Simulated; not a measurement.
Reactions of Cl₂Ge (`[Cl][Ge][Cl]`).

Isolated molecules relaxed with PBE0-D4/def2-TZVP; ΔE leaves out vibrations. CCSD(T)/CBS is the MP2 limit (def2-TZVPP, def2-QZVPP) plus CCSD(T) − MP2 in def2-TZVPP, frozen cores. This one scheme is used for every species. def2 core potentials past Kr. For Br, Ge, Sn outer-core shells are correlated without core-valence functions, which leaves a few kJ/mol of doubt a bond. Scalar relativity is left out up to krypton. One conformer a species, not always the lowest.

(1) Order these by ΔE at CCSD(T)/CBS, lowest first. (Best estimate.)
A. `[Cl][Ge][Cl]` + NH₃ → `[NH2][Ge][Cl]` + HCl
B. `[Cl][Ge][Cl]` + CH₄ → `[CH3][Ge][Cl]` + HCl
C. `[Cl][Ge][Cl]` + `CO[SiH](C)O` → `[CH3][Ge][Cl]` + `CO[SiH](O)Cl`
D. `[Cl][Ge][Cl]` + `[OH][SnH2][Br]` → `[Cl][Ge][Br]` + `[OH][SnH2][Cl]`

Largest T1 diagnostic: 0.013, for `[NH2][Ge][Cl]`.

## Answers

(1) D (+6.2 kJ/mol), C (+26.5 kJ/mol), A (+44.8 kJ/mol), B (+140.3 kJ/mol).

Wall-clock times of runs on species here: PBE0-D4/def2-TZVP vibrational analysis (9 runs), 1.5 s to 1.7 min each. They ran on 2 to 4 threads of various AMD EPYC and Arm Neoverse processors (where recorded). Some shared hosts; development build.
